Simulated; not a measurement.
An input meant for MoS₂⁻ (charge -1, quartet).

```yaml
crystal:
  periodic: [false, false, false]
  atoms:
    - {symbol: Mo, position_ang: [0.462569, 0.188733, 0.316948]}
    - {symbol: S, position_ang: [-0.123809, -1.845720, 0.727549]}
    - {symbol: S, position_ang: [-0.338759, 1.656987, -1.044497]}
basis:
  gaussian: {orbitals: def2-SVPD}
total_charge: -1
magnetization: {spin_polarized: true, initial_magnetization: 3}
hamiltonian: {xc: {name: wB97X-V}}
accuracy: high
multiplicity: 3
output: {forces: true}
```

```sh
$ dft run in.yaml --threads 4 --pin off --events-out ev --progress --plain --max-ram 3916MiB
```

It prints (some lines left out):

```
Error: YAML parse error: error: line 13 column 1: unknown field `multiplicity`, expected one of crystal, accuracy, basis, kpoints, hamiltonian, magnetization, projection, total_charge, correlation, batch, efield, external_charges, scf, relax, neb, saddle, md, ramp, phonons, dielectric, real_time, elastic, magnetic_configurations, gw, evaluate, workflow, output, checkpoint, execution
11 | hamiltonian: {xc: {name: wB97X-V}}
12 | accuracy: high
13 | multiplicity: 3
14 | output: {forces: true}
```

Q: What is wrong with this run?

A: The input holds a key that doesn't belong there (the spin goes under magnetization). The input was rejected before any iteration.

Run time: the calculation behind this (3 atoms in its input) lasted 0.05 s of wall time on 4 threads of AMD EPYC 9B14. The host was shared, so the time is rough. The program was a development build.
